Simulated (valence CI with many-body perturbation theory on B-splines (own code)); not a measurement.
# Questions on Md94+

Method: relativistic CI+MBPT: five valence electrons over a frozen Dirac-Fock core [He], radial functions for each j: 9 s, 9 p, 8 d, 6 f, 3 g, 1 h, with the one-electron correlation potential Σ1, the two-electron term Σ2, the three-electron term Σ3, Breit, model QED; selected CI, second order for the rest (own B-spline code, finite nucleus).

No measured spectrum was set against this ion. As an estimate, large intervals hold to a few tenths of a per cent, small ones and those within an open d or f shell to about a per cent. Among the levels kept, up to 1500 cm⁻¹ of a level comes from second order outside the variational space, and about a tenth of that is noise between levels of different J, which matters for small intervals.

Levels are named by their leading jj configuration (3d3/2^4 stands for four electrons in 3d with j = 3/2), which in mixed levels can hold well under half, so a name can repeat and another be missing.

Rates and lifetimes use the calculated energies. Strong lines usually hold to 10 to 20 %, long lifetimes can be off by a factor of two.

(1) What is the ground level?

(2) What are the static dipole polarisabilities of the lowest levels?

(3) How well does LS coupling describe the low levels?

(4) What is the ionisation energy?

(5) Name the longest-lived excited levels whose lifetime is computed, and their main decay.

(6) Where does the other parity begin?

(7) Among levels below 1871.7 Ry, which E1 lines absorb most strongly from the ground level?

## Answers

(1) (2s^2 2p1/2^2 2p3/2) J=3/2, composition 50 % 2s2.2p3 2P° + 28 % 2s2.2p3 2D° + 23 % 2s2.2p3 4S°, g = 1.269.

(2) (2s^2 2p1/2^2 2p3/2) J=3/2 9.86e-06 (tensor 1.5e-06) bohr³, of which the core gives 4.29e-08.

(3) Among the lowest 20 levels the leading LS term, summed over configurations, holds 64 % on average. For single configurations the figures are 64 % in LS and 100 % in jj coupling. Terms mix most in the J = 3/2 level at 1327.7 Ry, where the leading one holds 36 %.

(4) 32500 eV; NIST lists 32500 ± 400 eV (theoretical).

(5) (2s^2 2p1/2 2p3/2^2) J=5/2 at 467.3 Ry lives 2.50 ps, mostly by M1 to (2s^2 2p1/2^2 2p3/2) J=3/2.

(6) At (2s 2p1/2^2 2p3/2^2) J=5/2, 508.7 Ry.

(7) to (2s^2 2p1/2^2 3d5/2) J=5/2 at 0.06660 nm, f = 0.536; to (2s^2 2p1/2 2p3/2 3d3/2) J=5/2 at 0.05038 nm, f = 0.299; to (2s 2p1/2^2 2p3/2^2) J=3/2 at 0.1748 nm, f = 0.246.

Run time: the calculation behind this took 2.9 min (wall time) on one thread of Arm Neoverse V1. The host was shared with other jobs.
